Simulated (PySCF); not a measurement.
# NMR parameters of trans-Sn(NCMe)2F4

trans-Sn(NCMe)2F4, C4H6F4N2Sn, point group C1.

Bonds: Sn1-N2, Sn1-N8, Sn1-F14, Sn1-F15, Sn1-F16, Sn1-F17, N2-C3, C3-C4, N8-C9, C9-C10. C4 carries H5, H6, H7; C10 carries H11, H12, H13.

GIAO calculations in PySCF on the PBE0-D3(BJ)/def2-SVP structure: isolated species, scalar relativity only through the core potential, equivalent atoms averaged; basis pcSseg-1 (def2-TZVP on Sn).

(1) Give the isotropic shieldings (ppm) with PBE0, wB97X-D.

(2) And the chemical shifts, against references computed in the same way?

(3) Which part of the shielding of F14/F15/F16/F17 depends on the functional?

## Answers

(1) 
| atoms | environment | PBE0 | wB97X-D |
| --- | --- | --- | --- |
| F14/F15/F16/F17 | fluorine bonded to Sn | 292.7 | 302.1 |
| N2/N8 | nitrogen bonded to C, Sn | 20.7 | 20.6 |
| C3/C9 | carbon bonded to C, N | 67.7 | 66.4 |
| C4/C10 | carbon bonded to C, 3 H | 183.5 | 183.0 |
| H5/H6/H7/H11/H12/H13 | hydrogen on a carbon bonded to C | 29.09 | 29.22 |
| HOMO–LUMO gap (eV) | – | 8.16 | 11.99 |

(2) 
| atoms | nucleus, reference | PBE0 | wB97X-D |
| --- | --- | --- | --- |
| F14/F15/F16/F17 | 19F, CFCl3 | -115.5 | -115.0 |
| N2/N8 | 15N, NH3 | 245.0 | 243.4 |
| C3/C9 | 13C, TMS | 116.7 | 118.2 |
| C4/C10 | 13C, TMS | 0.9 | 1.6 |
| H5/H6/H7/H11/H12/H13 | 1H, TMS | 2.18 | 2.16 |

(3) Diamagnetic: PBE0 476, wB97X-D 476 ppm; paramagnetic: PBE0 -183, wB97X-D -174 ppm. The diamagnetic part, set mainly by inner electrons, hardly moves; the paramagnetic part goes with low-lying magnetically allowed excitations and carries the spread.

Sn is described by an effective core potential, so it has no shielding of its own here; spin–orbit effects on the atoms bonded to it, which can be large, are absent, and the values of these neighbours are rough. Unscaled 19F shifts against computed CFCl3 carry errors that often reach 10 to 50 ppm. Experimental scales use liquid or dissolved standards, which lie at an offset from isolated NH3 (liquid NH3: subtract about 20 ppm). Unscaled 15N shifts of sp2 nitrogen come out 20 to 40 ppm too high even then.

Wall-clock times with 17 atoms in the input: wB97X-D/pcSseg-1 Sn:def2-TZVP NMR shielding, 2.4 min; PBE0/pcSseg-1 Sn:def2-TZVP NMR shielding, 2.7 min. They ran on one thread of AMD EPYC. The times give a sense of scale, and aren't a controlled comparison. The hosts were shared, so the times are rough.
